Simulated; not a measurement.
Consider the formal exchange of groups at the Al–C bond: `C#[C][Al]([NH2])[F]` + `N[SiH2]N` → `N[SiH2][Al]([NH2])[F]` + `C#CN`.

Isolated molecules relaxed with PBE0-D4/def2-TZVP; ΔE leaves out vibrations. CCSD(T)/CBS adds triple-zeta CCSD(T) − MP2 to the extrapolated MP2 energy (def2 sets, frozen cores). This one scheme is used for every species. Functionals use def2-TZVPP. B3LYP here is the variant with VWN-RPA as its local correlation; programs differ in this. One conformer a species, not always the lowest.

`C#[C][Al]([NH2])[F]`:

```xyz
8

C    -1.302   -0.078   -2.161
C    -0.487    0.023   -1.274
Al    0.776    0.177    0.127
N     0.334   -0.119    1.796
F     2.329    0.598   -0.218
H    -2.019   -0.166   -2.946
H     0.959   -0.053    2.582
H    -0.590   -0.380    2.095
```

`N[SiH2]N`:

```xyz
9

N     1.205    0.234    0.788
Si    0.112   -0.396   -0.366
N    -1.387    0.411   -0.193
H     1.437    1.213    0.816
H     1.942   -0.340    1.161
H     0.128   -1.864   -0.096
H     0.451   -0.194   -1.806
H    -1.996    0.533   -0.983
H    -1.892    0.404    0.678
```

`N[SiH2][Al]([NH2])[F]`:

Cartesian coordinates in Å:
```
N 0.374 -0.617 1.794
Si -0.725 0.528 1.094
Al -0.415 0.450 -1.328
N 0.986 -0.349 -2.035
F -1.513 1.120 -2.371
H 0.369 -1.565 1.453
H 0.513 -0.610 2.793
H -0.350 1.865 1.637
H -2.165 0.343 1.468
H 1.185 -0.438 -3.019
H 1.741 -0.727 -1.485
```

`C#CN`:

```xyz
6

C    -0.309    0.433    1.344
C    -0.065    0.008    0.247
N     0.195   -0.528   -0.958
H    -0.524    0.813    2.313
H    -0.453   -0.273   -1.687
H     1.156   -0.454   -1.259
```

```tsv
level	ΔE (kcal/mol)	difference from CCSD(T)/CBS
r2SCAN-D4	42.0	-4.0
PBE0-D4	37.4	-8.6
B3LYP-D4	41.4	-4.6
ωB97X-V	41.6	-4.4
ωB97M-V	44.5	-1.5
B2PLYP	44.5	-1.5
r2SCAN	42.1	-3.9
PBE0	37.4	-8.6
B3LYP	41.4	-4.6
HF/def2-TZVPP	47.7	1.7
MP2/def2-TZVPP	48.0	2.0
SCS-MP2/def2-TZVPP	48.0	2.0
CCSD/def2-TZVPP	45.8	-0.2
CCSD(T)/def2-TZVPP	45.4	-0.6
HF/def2-QZVPP	48.1	2.1
CCSD/CBS(def2)	46.3	0.3
CCSD(T)/CBS	46.0	0
```

Largest T1 diagnostic among the species: 0.013.

From PBE to PBE0 (25 % exact exchange), in def2-TZVPP and without D4, ΔE moves by +2.5 kcal/mol.

CCSD(T)/CBS has its own doubt, a few kJ/mol and more with outer-core shells, so smaller differences from it don't rank the levels.

Wall-clock times of runs on species here (6 to 11 atoms): PBE0-D4/def2-TZVPP single point (4 runs), 0.6 to 3.3 s each on 2 to 4 threads; B97M-V/def2-TZVPP single point (3 runs), 1.4 to 11 s each on 2 threads; PBE0-D4/def2-TZVP relaxation (4 runs), 4.1 s to 3.1 min each on 2 to 4 threads; CCSD(T)/def2-QZVPP single point (2 runs), 12 s to 2.9 min each on 2 threads, plus one NVIDIA H100 GPU for one of the runs. They ran on various AMD EPYC and Arm Neoverse processors (where recorded). Some hosts and some GPUs were shared with other jobs. The program was a development build.
